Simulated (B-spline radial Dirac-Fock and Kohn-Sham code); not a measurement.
Model: Dirac-Fock energy differences between relaxed states, corrected for Breit and QED terms. Program: a radial atomic solver. Free neutral atoms.

Problem. Order these X-ray lines by photon energy, lowest first.
A. Os Lγ1
B. Pb Lγ2
C. Cm Lℓ
D. Zr Kα1
E. Md Lβ6
F. Ac Lγ2

Solution. A (12091.3 eV), C (12624.3 eV), B (15097.3 eV), D (15773.4 eV), F (18731.1 eV), E (19325.5 eV).

Values without a named source are computed, but for edge energies of neutral atoms, which are taken from tables.
